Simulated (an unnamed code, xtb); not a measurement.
One start, two levels: Ge(CH3)(OH)3, start shape: square planar, trans C/O, O/O.

```xyz
11

Ge     0.0482    -0.2753     0.3559
C     -0.0577     1.2008    -0.9991
H      0.2406     2.1416    -0.5363
H      0.6093     0.9787    -1.8321
H     -1.0806     1.2853    -1.3660
O     -1.7600     0.0527     0.8546
H     -2.4209    -0.4525     0.3558
O      0.1487    -1.6762     1.6417
H     -0.1013    -2.5536     1.3124
O      1.8564    -0.6034    -0.1429
H      2.5173    -0.0982     0.3559
```
Charge 0, spin multiplicity 1.

With GFN2-xTB (xtb) the first stationary point (minimum) lies 59.2 kcal/mol below the start; the intended bonds are there, in a shape that is tetrahedral; point group C3.

**Question.** What does PBE0/def2-TZVP, restricted in the unnamed code give from the same start?

**Answer.** The same connectivity: the first stationary point (minimum) lies 82.3 kcal/mol below the start; the intended bonds are there, in a shape that is tetrahedral; point group C3.
Distances (Å): Ge1–C2 1.922, Ge1–O6 1.774, Ge1–O8 1.774, Ge1–O10 1.774, C2–H3 1.090, C2–H4 1.090, C2–H5 1.090, O6–H7 0.961, O8–H9 0.961, O10–H11 0.961; angles (°): C2–Ge1–O6 111.5, C2–Ge1–O8 111.5, C2–Ge1–O10 111.5, O6–Ge1–O8 107.4, O6–Ge1–O10 107.4, O8–Ge1–O10 107.4, Ge1–C2–H3 109.6, Ge1–C2–H4 109.6, Ge1–C2–H5 109.6, H3–C2–H4 109.3, H3–C2–H5 109.3, H4–C2–H5 109.3, Ge1–O6–H7 111.0, Ge1–O8–H9 111.0 (the first ones only).  Bonds are judged by distance (1.2 times the sum of covalent radii, 1.32 for bridging hydrogen, 1.5 where pieces are held stiffly; atoms across a flat four-ring of two O, N, S or halogen bridges, and doubly bridged s-block atoms, are not joined).
